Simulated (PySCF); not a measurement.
Compound: C2H5BFN.
Structure used (GFN2-xTB), in Å, numbered top down from 1:
```xyz
10
C2H5BFN angstrom
C      2.1868   -0.0271   -0.1135
N      1.1194    0.3739   -0.0195
B     -0.3338    0.7608    0.0981
C     -1.1304   -0.6640    0.0271
F     -0.5858    1.5914   -0.9891
H      3.1718   -0.3971   -0.1907
H     -0.4198    1.3437    1.1356
H     -0.9700   -1.1671   -0.9229
H     -0.8343   -1.3363    0.8277
H     -2.1950   -0.4736    0.1247
```

The closed-shell ground state was solved at several levels (PySCF, density fitting, gas phase, non-relativistic).

```
        level  basis functions  total energy (Eh)  HOMO (eV)  LUMO (eV)  gap (eV)  dipole (D)
  B3LYP/pcJ-1              185          -258.6991      -7.26      -1.83      5.43        6.54
PBE0/pcSseg-1              110          -258.3597      -7.46      -1.55      5.91        6.58
```

Question: Estimate the row for PBE0/def2-SVPD, a basis of 143 functions; the other rows only guide the guess.

Answer: Total energy -258.2043 Eh, HOMO -7.53 eV, LUMO -1.67 eV, gap 5.86 eV, dipole 6.50 D.

Question: Over all these levels, which gives the widest orbital gap and which the narrowest?

Answer: PBE0/pcSseg-1 (global hybrid, 25 % exact exchange) has the widest, 5.91 eV, and B3LYP/pcJ-1 (global hybrid, 20 % exact exchange) the narrowest, 5.43 eV. Functional and basis both differ between the two, so the spread mixes both effects.

Question: How far do the dipole and the HOMO energy spread over the levels?

Answer: The dipole runs from 6.50 to 6.58 D (mean 6.54 D) and the HOMO from -7.53 to -7.26 eV.

Wall-clock times with 10 atoms in the input: PBE0/pcSseg-1 NMR shielding, 18 s; TDDFT PBE0/def2-SVPD, 25 s; B3LYP/pcJ-1 indirect spin-spin coupling, 31 s. They ran on one thread of Arm Neoverse N1. This isn't a like-for-like benchmark. The hosts were shared with other jobs.
